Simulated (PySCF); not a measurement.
# Bond length, frequency and bond energy of AsAt by level of theory

State: ³Σ⁻ (triplet), unpaired electrons π ↑↑. Set-up: As def2-SVP, At def2-SVP with ECP60; scalar-relativistic core potentials (PySCF 2.14). De refers to As + At in their high-spin ground configurations, without counterpoise correction. The functionals are run spin-unrestricted. A positive dipole means As(−)At(+).

| Level | Re (Å) | ωe (cm⁻¹) | De (eV) | μ (D) | CPU s a point (SCF and correlation, without the integrals) |
| --- | --- | --- | --- | --- | --- |
| UHF | 2.648 | 209 | 0.65 | -1.03 | 0.2 |
| UHF-MP2 | 2.628 | 228 | 1.56 | n/a | 0.37 |
| UHF-SCS-MP2 | 2.639 | 227 | 1.48 | n/a | n/a |
| PBE | 2.616 | 222 | 2.42 | 0.01 | 0.91 |
| r²SCAN | 2.602 | 227 | 2.22 | -0.07 | 1.3 |
| TPSSh | 2.606 | 225 | 2.24 | -0.11 | 1.4 |
| r²SCANh | 2.597 | 229 | 2.15 | -0.16 | 1.4 |
| PBE0 | 2.597 | 229 | 2.16 | -0.22 | 1.4 |
| M06-2X | 2.602 | 230 | 1.72 | -0.57 | 1.5 |
| CAM-B3LYP | 2.601 | 228 | 2.01 | -0.39 | 1.6 |

The bond length runs from 2.597 Å (r²SCANh) to 2.648 Å (UHF). De spans 0.65 eV (UHF, mean field) to 2.42 eV (PBE, GGA).

Correlated steps freeze 13 core orbitals. Correlated levels converge slowly with the basis: in double zeta they bind strong bonds too weakly, by up to about 1 eV, and carry superposition errors of some tenths. Spin–orbit coupling is left out, which matters for elements this heavy, above all for dissociation energies. The state is the lowest determinant that a PBE0 search found; another state may lie lower at other levels.

The whole job (state search and all levels along the bond) took about 2.9 min on 1 thread of Arm Neoverse V2 (shared host), peak memory 0.8 GiB.
